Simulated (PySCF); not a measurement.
PySCF job for C3H6Se, SMILES C[Se]C=C, HF/def2-TZVP. Geometry: B3LYP-D3(BJ)/def2-SVP. The values are those of a single conformer.

```python
import numpy as np
from pyscf import gto, scf, dft, lo
from pyscf.data import radii
from pyscf.prop.polarizability import rks as pol

mol = gto.M(
    atom='''
    C     2.17823790   -1.00645709   -0.40882268
    C     0.95718828   -0.93720379    0.13034718
    Se   -0.20078476    0.56997659   -0.01998988
    C    -1.88831940   -0.37932455    0.29714268
    H     2.58495143   -0.21038916   -1.03955992
    H     2.81891597   -1.87305996   -0.22201786
    H     0.56551546   -1.74930190    0.75330069
    H    -2.09585916   -1.08458890   -0.51829951
    H    -2.67872131    0.38259362    0.33376135
    H    -1.85076141   -0.90654540    1.26046800
    ''',
    basis='def2-TZVP',
    charge=0,
    spin=0,
    max_memory=1600,
    verbose=4,
)
mf = scf.RHF(mol).density_fit(auxbasis='def2-universal-jkfit')
mf.conv_tol = 1e-10
mf.max_cycle = 100
mf.kernel()
mf.analyze()

# [left out here: the lines that compute and print the populations, bond orders and multipoles]
```

Output:

```
PySCF version 2.14.0

[INPUT] verbose = 4
[INPUT] num. atoms = 10
[INPUT] num. electrons = 58
[INPUT] charge = 0
[INPUT] spin (= nelec alpha-beta = 2S) = 0
[INPUT] symmetry False subgroup None
[INPUT] Mole.unit = angstrom
[INPUT] Symbol           X                Y                Z      unit          X                Y                Z       unit  Magmom
[INPUT]  1 C      2.178237900000  -1.006457090000  -0.408822680000 AA    4.116273065148  -1.901928256227  -0.772562898711 Bohr   0.0
[INPUT]  2 C      0.957188280000  -0.937203790000   0.130347180000 AA    1.808823698843  -1.771058486004   0.246320471309 Bohr   0.0
[INPUT]  3 Se    -0.200784760000   0.569976590000  -0.019989880000 AA   -0.379428206387   1.077099652514  -0.037775398463 Bohr   0.0
[INPUT]  4 C     -1.888319400000  -0.379324550000   0.297142680000 AA   -3.568406501703  -0.716819511824   0.561518285119 Bohr   0.0
[INPUT]  5 H      2.584951430000  -0.210389160000  -1.039559920000 AA    4.884850248003  -0.397577891977  -1.964483538875 Bohr   0.0
[INPUT]  6 H      2.818915970000  -1.873059960000  -0.222017860000 AA    5.326979151463  -3.539570339289  -0.419552950162 Bohr   0.0
[INPUT]  7 H      0.565515460000  -1.749301900000   0.753300690000 AA    1.068669338607  -3.305701500181   1.423531993546 Bohr   0.0
[INPUT]  8 H     -2.095859160000  -1.084588900000  -0.518299510000 AA   -3.960599808061  -2.049575978743  -0.979444124396 Bohr   0.0
[INPUT]  9 H     -2.678721310000   0.382593620000   0.333761350000 AA   -5.062049639936   0.722997158806   0.630717542465 Bohr   0.0
[INPUT] 10 H     -1.850761410000  -0.906545400000   1.260468000000 AA   -3.497432186814  -1.713122525484   2.381939308778 Bohr   0.0

nuclear repulsion = 245.179639475657
number of shells = 73
number of NR pGTOs = 289
number of NR cGTOs = 177
basis = def2-TZVP
ecp = {}


[settings echo left out]
init E= -2516.41238938856
  HOMO = -0.214349933820319  LUMO = 0.0335252924979134  gap/eV = 6.74503
[...]
MO #111 energy= 2.26267936506383   occ= 0
MO #112 energy= 2.29700135658193   occ= 0
MO #113 energy= 2.34962992119243   occ= 0
MO #114 energy= 2.40126815033486   occ= 0
MO #115 energy= 2.42527089185379   occ= 0
MO #116 energy= 2.52479329557244   occ= 0
MO #117 energy= 2.56538265875842   occ= 0
MO #118 energy= 2.59243543320077   occ= 0
MO #119 energy= 2.62158926914229   occ= 0
MO #120 energy= 2.68321768008028   occ= 0
MO #121 energy= 2.69232472402519   occ= 0
MO #122 energy= 2.71168625079261   occ= 0
MO #123 energy= 2.74251697729676   occ= 0
MO #124 energy= 2.81451045860099   occ= 0
MO #125 energy= 2.83505691050816   occ= 0
MO #126 energy= 2.85373695092799   occ= 0
MO #127 energy= 2.90474740007837   occ= 0
MO #128 energy= 2.91566396761037   occ= 0
MO #129 energy= 2.966837538844     occ= 0
MO #130 energy= 2.97834570143652   occ= 0
MO #131 energy= 3.08004437143545   occ= 0
MO #132 energy= 3.11043388872767   occ= 0
MO #133 energy= 3.15598159202358   occ= 0
MO #134 energy= 3.16172488513943   occ= 0
MO #135 energy= 3.20748869489285   occ= 0
MO #136 energy= 3.23391715993438   occ= 0
MO #137 energy= 3.39230311482311   occ= 0
MO #138 energy= 3.4122071555669    occ= 0
MO #139 energy= 3.42511855764269   occ= 0
MO #140 energy= 3.45207640932911   occ= 0
MO #141 energy= 3.47407813849081   occ= 0
MO #142 energy= 3.49403887933054   occ= 0
MO #143 energy= 3.51337611907561   occ= 0
MO #144 energy= 3.58294988579013   occ= 0
MO #145 energy= 3.59100255723083   occ= 0
MO #146 energy= 3.60588031700288   occ= 0
MO #147 energy= 3.62754797724435   occ= 0
MO #148 energy= 3.64930659247572   occ= 0
MO #149 energy= 3.6632259368473    occ= 0
MO #150 energy= 3.70871029827909   occ= 0
MO #151 energy= 3.74028364976111   occ= 0
MO #152 energy= 3.76185578572219   occ= 0
MO #153 energy= 3.82023652851758   occ= 0
MO #154 energy= 3.89082803229082   occ= 0
MO #155 energy= 3.90157384759386   occ= 0
MO #156 energy= 3.9344361678233    occ= 0
MO #157 energy= 3.95864971011842   occ= 0
MO #158 energy= 4.08987308786856   occ= 0
MO #159 energy= 4.09595146994501   occ= 0
MO #160 energy= 4.1345497744053    occ= 0
MO #161 energy= 4.15726867479923   occ= 0
MO #162 energy= 4.26669384413499   occ= 0
MO #163 energy= 4.42084457666504   occ= 0
MO #164 energy= 4.50252774990379   occ= 0
MO #165 energy= 4.5422537461126    occ= 0
MO #166 energy= 4.59226559364674   occ= 0
MO #167 energy= 4.70214546606955   occ= 0
MO #168 energy= 4.73312710338198   occ= 0
MO #169 energy= 4.7756928238352    occ= 0
MO #170 energy= 4.85509534341494   occ= 0
MO #171 energy= 4.95168906226159   occ= 0
MO #172 energy= 5.03670338762506   occ= 0
MO #173 energy= 5.19073134723158   occ= 0
MO #174 energy= 7.63046149834567   occ= 0
MO #175 energy= 23.0612654758609   occ= 0
MO #176 energy= 23.2254844002949   occ= 0
MO #177 energy= 23.6483016386547   occ= 0
 ** Mulliken pop on meta-lowdin orthogonal AOs  **
 ** Mulliken pop  **
pop of  0 C 1s            1.99999
pop of  0 C 2s            1.01367
pop of  0 C 3s            0.00372
pop of  0 C 4s            0.00080
pop of  0 C 5s            0.00010
pop of  0 C 2px           1.05904
pop of  0 C 2py           1.08788
pop of  0 C 2pz           1.04170
pop of  0 C 3px           0.00619
pop of  0 C 3py           0.00486
pop of  0 C 3pz           0.00745
pop of  0 C 4px           0.00078
pop of  0 C 4py           0.00059
pop of  0 C 4pz           0.00046
pop of  0 C 3dxy          0.00179
pop of  0 C 3dyz          0.00192
pop of  0 C 3dz^2         0.00150
pop of  0 C 3dxz          0.00244
pop of  0 C 3dx2-y2       0.00277
pop of  0 C 4dxy          0.00044
pop of  0 C 4dyz          0.00010
pop of  0 C 4dz^2         0.00007
pop of  0 C 4dxz          0.00011
pop of  0 C 4dx2-y2       0.00004
pop of  0 C 4f-3          0.00015
pop of  0 C 4f-2          0.00042
pop of  0 C 4f-1          0.00025
pop of  0 C 4f+0          0.00025
pop of  0 C 4f+1          0.00020
pop of  0 C 4f+2          0.00037
pop of  0 C 4f+3          0.00071
pop of  1 C 1s            1.99999
pop of  1 C 2s            1.04591
pop of  1 C 3s            0.00382
pop of  1 C 4s            0.00184
pop of  1 C 5s            0.00016
pop of  1 C 2px           1.06570
pop of  1 C 2py           1.03323
pop of  1 C 2pz           1.03198
pop of  1 C 3px           0.00426
pop of  1 C 3py           0.00315
pop of  1 C 3pz           0.00456
pop of  1 C 4px           0.00109
pop of  1 C 4py           0.00173
pop of  1 C 4pz           0.00056
pop of  1 C 3dxy          0.00313
pop of  1 C 3dyz          0.00220
pop of  1 C 3dz^2         0.00223
pop of  1 C 3dxz          0.00294
pop of  1 C 3dx2-y2       0.00231
pop of  1 C 4dxy          0.00039
pop of  1 C 4dyz          0.00020
pop of  1 C 4dz^2         0.00012
pop of  1 C 4dxz          0.00010
pop of  1 C 4dx2-y2       0.00022
pop of  1 C 4f-3          0.00024
pop of  1 C 4f-2          0.00040
pop of  1 C 4f-1          0.00035
pop of  1 C 4f+0          0.00037
pop of  1 C 4f+1          0.00028
pop of  1 C 4f+2          0.00042
pop of  1 C 4f+3          0.00087
pop of  2 Se 1s           1.99997
pop of  2 Se 2s           1.99974
pop of  2 Se 3s           1.99907
pop of  2 Se 4s           1.72286
pop of  2 Se 5s           0.00329
pop of  2 Se 6s           0.00169
pop of  2 Se 2px          1.99999
pop of  2 Se 2py          1.99999
pop of  2 Se 2pz          1.99999
pop of  2 Se 3px          1.99989
pop of  2 Se 3py          1.99991
pop of  2 Se 3pz          1.99995
pop of  2 Se 4px          0.89211
pop of  2 Se 4py          1.26791
pop of  2 Se 4pz          1.91063
pop of  2 Se 5px          0.00786
pop of  2 Se 5py          0.00286
pop of  2 Se 5pz          0.00324
pop of  2 Se 6px          0.00072
pop of  2 Se 6py          0.00025
pop of  2 Se 6pz          0.00085
pop of  2 Se 3dxy         1.99991
pop of  2 Se 3dyz         1.99996
pop of  2 Se 3dz^2        1.99995
pop of  2 Se 3dxz         1.99996
pop of  2 Se 3dx2-y2      1.99995
pop of  2 Se 4dxy         0.00995
pop of  2 Se 4dyz         0.00158
pop of  2 Se 4dz^2        0.00671
pop of  2 Se 4dxz         0.00118
pop of  2 Se 4dx2-y2      0.00253
pop of  2 Se 5dxy         0.00056
pop of  2 Se 5dyz         0.00019
pop of  2 Se 5dz^2        0.00019
pop of  2 Se 5dxz         0.00035
pop of  2 Se 5dx2-y2      0.00057
pop of  2 Se 6dxy         0.00003
pop of  2 Se 6dyz         0.00004
pop of  2 Se 6dz^2        0.00002
pop of  2 Se 6dxz         0.00001
pop of  2 Se 6dx2-y2      0.00003
pop of  2 Se 4f-3         0.00035
pop of  2 Se 4f-2         0.00011
pop of  2 Se 4f-1         0.00045
pop of  2 Se 4f+0         0.00037
pop of  2 Se 4f+1         0.00025
pop of  2 Se 4f+2         0.00003
pop of  2 Se 4f+3         0.00028
pop of  3 C 1s            1.99999
pop of  3 C 2s            1.08058
pop of  3 C 3s            0.00237
pop of  3 C 4s            0.00309
pop of  3 C 5s            0.00013
pop of  3 C 2px           1.04309
pop of  3 C 2py           1.10280
pop of  3 C 2pz           1.12558
pop of  3 C 3px           0.00157
pop of  3 C 3py           0.00134
pop of  3 C 3pz           0.00193
pop of  3 C 4px           0.00111
pop of  3 C 4py           0.00103
pop of  3 C 4pz           0.00068
pop of  3 C 3dxy          0.00324
pop of  3 C 3dyz          0.00260
pop of  3 C 3dz^2         0.00265
pop of  3 C 3dxz          0.00106
pop of  3 C 3dx2-y2       0.00103
pop of  3 C 4dxy          0.00024
pop of  3 C 4dyz          0.00025
pop of  3 C 4dz^2         0.00013
pop of  3 C 4dxz          0.00009
pop of  3 C 4dx2-y2       0.00015
pop of  3 C 4f-3          0.00066
pop of  3 C 4f-2          0.00018
pop of  3 C 4f-1          0.00144
pop of  3 C 4f+0          0.00012
pop of  3 C 4f+1          0.00003
pop of  3 C 4f+2          0.00001
pop of  3 C 4f+3          0.00016
pop of  4 H 1s            0.87929
pop of  4 H 2s            0.00597
pop of  4 H 3s            0.00208
pop of  4 H 2px           0.00030
pop of  4 H 2py           0.00074
pop of  4 H 2pz           0.00057
pop of  5 H 1s            0.87619
pop of  5 H 2s            0.00592
pop of  5 H 3s            0.00205
pop of  5 H 2px           0.00055
pop of  5 H 2py           0.00088
pop of  5 H 2pz           0.00018
pop of  6 H 1s            0.87973
pop of  6 H 2s            0.00590
pop of  6 H 3s            0.00226
pop of  6 H 2px           0.00026
pop of  6 H 2py           0.00084
pop of  6 H 2pz           0.00050
pop of  7 H 1s            0.87995
pop of  7 H 2s            0.00522
pop of  7 H 3s            0.00217
pop of  7 H 2px           0.00010
pop of  7 H 2py           0.00054
pop of  7 H 2pz           0.00081
pop of  8 H 1s            0.87351
pop of  8 H 2s            0.00491
pop of  8 H 3s            0.00198
pop of  8 H 2px           0.00078
pop of  8 H 2py           0.00056
pop of  8 H 2pz           0.00002
pop of  9 H 1s            0.88362
pop of  9 H 2s            0.00496
pop of  9 H 3s            0.00210
pop of  9 H 2px           0.00007
pop of  9 H 2py           0.00030
pop of  9 H 2pz           0.00107
 [note: PySCF takes these on meta-Lowdin orbitals]
 ** Mulliken atomic charges  **
charge of    0C =     -0.24076
charge of    1C =     -0.21474
charge of    2Se =      0.16171
charge of    3C =     -0.37935
charge of    4H =      0.11106
charge of    5H =      0.11423
charge of    6H =      0.11051
charge of    7H =      0.11121
charge of    8H =      0.11824
charge of    9H =      0.10788
Dipole moment(X, Y, Z, Debye): -0.75579, -1.30625,  0.31785
Mulliken charges [-0.2954 -0.1898  0.0729 -0.3922  0.1378  0.1333  0.1351  0.1354  0.1349
  0.1279] spin [0. 0. 0. 0. 0. 0. 0. 0. 0. 0.]
lowdin charges [-0.242  -0.4035  0.4353 -0.4721  0.1188  0.1207  0.1263  0.1038  0.1095
  0.1033] spin [0. 0. 0. 0. 0. 0. 0. 0. 0. 0.]
meta_lowdin charges [-0.2408 -0.2147  0.1617 -0.3793  0.1111  0.1142  0.1105  0.1112  0.1182
  0.1079] spin [0. 0. 0. 0. 0. 0. 0. 0. 0. 0.]
IAO charges [-0.2961 -0.2699  0.2057 -0.4881  0.1402  0.1432  0.1404  0.1407  0.1473
  0.1367] spin [0. 0. 0. 0. 0. 0. 0. 0. 0. 0.]
bond order C1-C2: Mayer 1.955, Wiberg (Lowdin) 2.246
bond order C1-Se3: Mayer 0.043, Wiberg (Lowdin) 0.230
bond order C2-Se3: Mayer 1.063, Wiberg (Lowdin) 1.408
bond order C2-C4: Mayer -0.004, Wiberg (Lowdin) 0.110
bond order Se3-C4: Mayer 1.016, Wiberg (Lowdin) 1.387
bond order C1-H5: Mayer 0.967, Wiberg (Lowdin) 0.898
bond order C2-H5: Mayer -0.009, Wiberg (Lowdin) 0.113
bond order C1-H6: Mayer 0.967, Wiberg (Lowdin) 0.894
bond order C2-H6: Mayer -0.006, Wiberg (Lowdin) 0.118
bond order C1-H7: Mayer -0.005, Wiberg (Lowdin) 0.112
bond order C2-H7: Mayer 0.950, Wiberg (Lowdin) 0.863
bond order C4-H8: Mayer 0.969, Wiberg (Lowdin) 0.946
bond order C4-H9: Mayer 0.972, Wiberg (Lowdin) 0.941
bond order C4-H10: Mayer 0.970, Wiberg (Lowdin) 0.943
dipole / D [-0.7558 -1.3062  0.3178] traceless quadrupole (Buckingham) / D A [[ 5.471  -0.9212 -2.4957]
 [-0.9212 -0.6167 -2.4262]
 [-2.4957 -2.4262 -4.8543]]
ESP charges [-0.5615 -0.0549 -0.0808 -0.5989  0.2639  0.2115  0.1864  0.2069  0.2421
  0.1852]
Isotropic polarizability 63.6649329092
Polarizability anisotropy 36.1575029042
 [note: both in bohr^3. PySCF forms this anisotropy from the diagonal elements only, so it depends on the orientation of the molecule; the off-diagonal elements here (xy -7.90, xz -9.52, yz -1.39) make the rotation-invariant anisotropy larger]
```

The run converged.
